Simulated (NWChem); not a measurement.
```csv
,SMILES,formula,geometry optimised at
A,C#CC[SiH2]Cl,C3H5ClSi,PBE0/def2-SVP
B,CC(=O)[SiH3],C2H6OSi,PBE0/def2-SVP
C,C1OC[SiH2]1,C2H6OSi,PBE0/def2-SVP
D,Cl[Si@@H](C#C)C,C3H5ClSi,PBE0/def2-SVP
```

Rank by dipole moment, lowest first, as NWChem gives it at PBE/def2-TZVP. Flexible species stand in one conformer each, which need not be the lowest.

C (1.25 D), A (1.55 D), D (1.87 D), B (2.33 D)
